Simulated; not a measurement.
Task: The mean radii <r> (bohr) of the occupied orbitals of an atom or ion are listed with their occupations. All-electron calculation, scalar-relativistic Kohn-Sham, PBE, spin-polarised, spherical densities, finite nucleus; Fermi nuclear charge, rms radius of each element as measured or else 0.836 A^(1/3) + 0.57 fm. Program: a radial shooting solver on a logarithmic mesh with Libxc functionals.

| orbital | occ. | <r> |
|---|---|---|
| 1s up | 1 | 0.01322 |
| 1s down | 1 | 0.01322 |
| 2s up | 1 | 0.05490 |
| 2s down | 1 | 0.05490 |
| 2p up | 3 | 0.05123 |
| 2p down | 3 | 0.05123 |
| 3s up | 1 | 0.1335 |
| 3s down | 1 | 0.1335 |
| 3p up | 1 | 0.1350 |

Name the element and its charge. Open shells, if any, are filled with parallel spins first.

Result: Z = 94, plutonium, charge +81: Pu81+ in [Ne] 3s2 3p1. The 1s radius gives Z: for a bare nucleus <r> = (2 gamma + 1)/(2Z) with gamma = sqrt(1 - (Z/c)^2), 0.01306 bohr for Z = 94, and screening makes it slightly larger (0.01322 here). The occupations add up to 13, and the charge is Z minus that.

Run time: the run behind this needed 0.11 s of wall time on one thread (processor not recorded).
